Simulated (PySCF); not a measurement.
Isomers of C4H8N2Si2, mass 140.023 u with the commonest isotopes. Computed with CAM-B3LYP/def2-SVPD in PySCF (dipole) on a GFN2-xTB geometry, gas phase. One conformer each, none proved a minimum here; rigid rotors.

Question: Order these by rotational constant B, smallest first.
A. `[N:1]#[C:2][C@@H:3]1[CH:4]=[C:5]1[N:6]([SiH3:7])[SiH3:8]` with C4–C5–N6–Si7 3°
B. `[CH2:1]=[N:2][C@H:3]1[SiH2:4][C@H:5]([C:6]#[N:7])[SiH2:8]1` with C1–N2–C3–Si4 132°, N2–C3–Si4–C5 96°, C3–Si4–C5–C6 132°, Si4–C5–Si8–C3 -12°, N2–C3–Si8–C5 -96°
C. `[CH2:1]=[N:2][SiH2:3][SiH2:4]/[CH:5]=[CH:6]/[C:7]#[N:8]` with C1–N2–Si3–Si4 112°, N2–Si3–Si4–C5 -8°, Si3–Si4–C5–C6 94°
D. `[H]/[N:5]=[CH:4]\[C:3]([C:2]#[N:1])=[CH:6]\[SiH2:7][SiH3:8]` with C2–C3–C4–N5 3°, C3–C6–Si7–Si8 77°

Answer: D (731.9 MHz), C (763.1 MHz), B (896.0 MHz), A (960.6 MHz).

Question: Order these by radius of gyration √(Σ m r²/M), largest first.
A. `[N:1]#[C:2][C@@H:3]1[CH:4]=[C:5]1[N:6]([SiH3:7])[SiH3:8]` with C4–C5–N6–Si7 3°
B. `[H]/[N:5]=[CH:4]\[C:3]([C:2]#[N:1])=[CH:6]\[SiH2:7][SiH3:8]` with C2–C3–C4–N5 3°, C3–C6–Si7–Si8 77°
C. `[CH2:1]=[N:2][SiH2:3][SiH2:4]/[CH:5]=[CH:6]/[C:7]#[N:8]` with C1–N2–Si3–Si4 112°, N2–Si3–Si4–C5 -8°, Si3–Si4–C5–C6 94°
D. `[CH2:1]=[N:2][C@H:3]1[SiH2:4][C@H:5]([C:6]#[N:7])[SiH2:8]1` with C1–N2–C3–Si4 132°, N2–C3–Si4–C5 96°, C3–Si4–C5–C6 132°, Si4–C5–Si8–C3 -12°, N2–C3–Si8–C5 -96°

Answer: C (2.518 Å), B (2.429 Å), A (2.258 Å), D (2.222 Å).

Question: Order these by rotational constant C, smallest first.
A. `[CH2:1]=[N:2][C@H:3]1[SiH2:4][C@H:5]([C:6]#[N:7])[SiH2:8]1` with C1–N2–C3–Si4 132°, N2–C3–Si4–C5 96°, C3–Si4–C5–C6 132°, Si4–C5–Si8–C3 -12°, N2–C3–Si8–C5 -96°
B. `[CH2:1]=[N:2][SiH2:3][SiH2:4]/[CH:5]=[CH:6]/[C:7]#[N:8]` with C1–N2–Si3–Si4 112°, N2–Si3–Si4–C5 -8°, Si3–Si4–C5–C6 94°
C. `[H]/[N:5]=[CH:4]\[C:3]([C:2]#[N:1])=[CH:6]\[SiH2:7][SiH3:8]` with C2–C3–C4–N5 3°, C3–C6–Si7–Si8 77°

Answer: B (584.1 MHz), C (668.2 MHz), A (759.9 MHz).

```csv
SMILES,point group,Ia (u·Å²),Ib (u·Å²),Ic (u·Å²),κ,μa (D),μb (D),μc (D)
C=N[C@H]1[SiH2][C@H](C#N)[SiH2]1,Cs,154.03,564.05,665.07,-0.89,5.27,0.00,0.24
N#C[C@@H]1C=C1N([SiH3])[SiH3],C1,226.70,526.12,674.70,-0.71,4.61,0.74,1.94
[H]/N=C\C(C#N)=C\[SiH2][SiH3],C1,205.47,690.51,756.30,-0.93,2.65,2.97,0.22
C=N[SiH2][SiH2]/C=C/C#N,C1,248.70,662.27,865.20,-0.75,4.08,0.85,0.70
```

Cost: 4 timed runs behind this (TDDFT CAM-B3LYP/def2-SVPD; inputs of 16 atoms) took 80 s to 1.9 min of wall time each, on one thread of Arm Neoverse N1 or Arm Neoverse V1. The hosts were shared with other jobs.
